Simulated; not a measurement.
Consider the ligand exchange at the Al–O bond: `[AlH2][O]CS` + `N=C(N)O` → `N=C(O)[NH][AlH2]` + `OCS`.

Calculated with an electronic-structure code (gas phase, PBE0-D4/def2-TZVP geometries, no zero-point term in ΔE). CCSD(T)/CBS adds triple-zeta CCSD(T) − MP2 to the extrapolated MP2 energy (def2 sets, frozen cores). Each species was taken in one conformer, which may not be the lowest. Close contacts that the SMILES don't draw, and that count in the energies: S···Al 2.54 Å in `[AlH2][O]CS`.

```json
{"level": "HF/def2-TZVPP", "ΔE (kcal/mol)": "11.1"}
{"level": "MP2/def2-QZVPP", "ΔE (kcal/mol)": "13.5"}
```

Q: What does CCSD(T)/CBS give? (Estimate.)

A: The calculation gave: +12.9 kcal/mol. The listed levels differ from it by -1.8, 0.6 kcal/mol.

Largest T1 diagnostic among the species: 0.014.

In def2-TZVPP, CCSD(T) changes the Hartree–Fock value by +2.0 kcal/mol (the triples alone add +0.7 kcal/mol) and MP2 changes it by +2.6 kcal/mol.

CCSD(T)/CBS has its own doubt, a few kJ/mol and more with outer-core shells, so smaller differences from it don't rank the levels.

Wall-clock times of runs on species here: PBE0-D4/def2-TZVP vibrational analysis (3 runs), 35 s to 3.9 min each. They ran on 2 threads of various AMD EPYC, Arm Neoverse and Intel Xeon processors. Shared hosts; development build.
